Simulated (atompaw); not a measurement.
**Building the PAW (atompaw) potential for tungsten (PBE, scalar-relativistic).**

atompaw 4.2.0.5 input, output lines left out:

```
W 74
GGA-PBE scalarrelativistic loggrid 2001 logderivrange -2 5 176
6 6 5 4 0 0
6 1 0
5 2 4
0 0 0
c
c
c
c
c
v
c
c
c
c
v
c
c
v
c
2
3.00 2.80 2.00 2.20
y
0.4
n
y
1.8
n
y
0.4
n
custom polynom gramschmidtortho sinc
3 1 vpsmatchnc
3.00
2.15
3.00
3.00
3.00
3.00
```

(1) Estimate the cutoffs (Ry, on a coarse ladder) from which the occupation-weighted sum of valence levels, in a spherical-Bessel basis at the reference potential, stays within 10 and 1 mRy of its value at 400 Ry.

(2) Does the potential have ghost states?

(3) Is the overlap operator S = 1 + Σ q|β⟩⟨β| positive definite (Bessel basis up to 400 Ry)?

(4) Which valence shell sets the plane-wave cutoff?

Results:

(1) 10 Ry and 18 Ry.

(2) Ghost states, extra bound levels that the all-electron valence spectrum of the same l lacks: p at -196.6 eV, s at -25.1 eV. A true bound ghost makes a file unfit for plane-wave use.

(3) Barely: its lowest eigenvalue is 0.007 (s channel).

(4) 5d: its level needs 15 Ry to come within 1 mRy, against 6 Ry for 6s.

Time and hardware: the atompaw run behind this took 88 s on one thread (processor not recorded).
